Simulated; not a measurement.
A set of 12 reactions (group exchange), with CCSD(T)/CBS values in kJ/mol:

| reaction | ΔE |
| --- | --- |
| `C[C](=N)[InH2]` + `C#N` → `CC(=N)C#N` + `[InH3]` | 2.6 |
| `[OH][Al]([GaH2])[CH2]F` + CH₃NH₂ → `N[CH2][Al]([OH])[GaH2]` + `CF` | 5.5 |
| `CN[SiH2][SeH]` + `S=[CH][GeH3]` → `C[C](=S)[GeH3]` + `N[SiH2][SeH]` | -61.1 |
| `[OH][In]([SH])[SeH]` + `COC` → `C[O][In]([OH])[SH]` + `C[SeH]` | 58.4 |
| `C#CBCC` + GeH₄ → `CC[BH][GeH3]` + `C#C` | 61.1 |
| `[Cl][Sn]([Cl])([Cl])[SeH]` + `[F][AlH][F]` → `[F][Al]([F])[SeH]` + `[Cl][SnH]([Cl])[Cl]` | -31.7 |
| `CB([SiH3])Br` + CH₄ → `CB(C)[SiH3]` + HBr | 98.4 |
| `C[O][InH][NH2]` + `CBBN` → `CB[BH][InH][NH2]` + `CON` | 357.7 |
| `FC(F)=CC(F)(F)F` + `CF` → `FC/C(F)=C\C(F)(F)F` + H–F | -45.4 |
| `COB(S)S` + `C[SiH2]P` → `CC[SiH2]P` + `OB(S)S` | -38.3 |
| `C#CBCC` + `CCCCSC` → `CCBSC` + `C#CCCCC` | -67.7 |
| `F[Si]1([SiH3])CC1` + CH₄ → `C[Si]1([SiH3])CC1` + H–F | 122.7 |

Computed with an electronic-structure code on PBE0-D4/def2-TZVP structures; ΔE is electronic, products minus reactants. CCSD(T)/CBS is the MP2 limit (def2-TZVPP, def2-QZVPP) plus CCSD(T) − MP2 in def2-TZVPP, frozen cores. This one scheme is used for every species. DFT in def2-TZVPP. B3LYP here is the variant with VWN-RPA as its local correlation; programs differ in this. def2 core potentials past Kr. For Br, Ga, Ge, In, Se, Sn outer-core shells are correlated without core-valence functions, which leaves a few kJ/mol of doubt a bond. Scalar relativity is left out up to krypton. Each species was taken in one conformer, which may not be the lowest. Close contacts that the SMILES don't draw, and that count in the energies: In···N 2.55 Å in `C[C](=N)[InH2]`.

(1) Give the mean, mean absolute and largest difference (level minus CCSD(T)/CBS, kJ/mol) for: PBE-D4, r2SCAN-D4, B3LYP-D4, B2PLYP, PBE0, B3LYP, SCS-MP2/def2-TZVPP, CCSD/def2-TZVPP, CCSD(T)/def2-TZVPP, HF/def2-QZVPP, SCS-MP2/def2-QZVPP, HF/CBS(def2), MP2/CBS(def2), CCSD/CBS(def2). (Best estimate.)

The largest T1 diagnostic in the set is 0.016, for `C[O][In]([OH])[SH]` (customary mark 0.02).

CCSD(T)/CBS is a level of theory with its own doubt, and the functionals carry their triple-zeta basis error, so these figures describe this set and don't rank the functionals.

Results:

(1) Computed: 
```csv
level,mean,mean absolute,largest
PBE-D4,-2.5,7.7,-29.7
r2SCAN-D4,0.5,7.8,20.1
B3LYP-D4,2.2,7.4,16.1
B2PLYP,3.0,5.6,15.8
PBE0,-1.1,8.1,-19.7
B3LYP,3.8,9.7,24.1
SCS-MP2/def2-TZVPP,1.5,3.6,-8.3
CCSD/def2-TZVPP,-0.2,4.4,-8.9
CCSD(T)/def2-TZVPP,-0.9,3.2,-7.0
HF/def2-QZVPP,8.8,15.0,31.1
SCS-MP2/def2-QZVPP,2.1,3.4,9.5
HF/CBS(def2),8.8,15.1,31.3
MP2/CBS(def2),0.9,4.7,15.5
CCSD/CBS(def2),0.7,1.8,4.1
```

Wall times of runs on species here (2 to 18 atoms): PBE-D4/def2-TZVPP single point (44 runs), 0.2 to 12 s each on 2 to 4 threads, plus one NVIDIA H100 GPU for 3 of the runs; B3LYP-D4/def2-TZVPP single point (44 runs), 0.25 to 7.5 s each on 2 to 4 threads, plus one NVIDIA H100 GPU for 3 of the runs; MP2/def2-QZVPP single point (33 runs), 4.8 to 35 s each on 2 to 4 threads, plus one NVIDIA H100 GPU for 4 of the runs; PBE0-D4/def2-TZVP vibrational analysis (38 runs), 1.2 s to 3.7 min each on 2 to 4 threads, plus one NVIDIA H100 GPU for 2 of the runs. They ran on various AMD EPYC, Arm Neoverse and Intel Xeon processors (where recorded). Some hosts and some GPUs were shared, so the times are rough. The program was a development build.
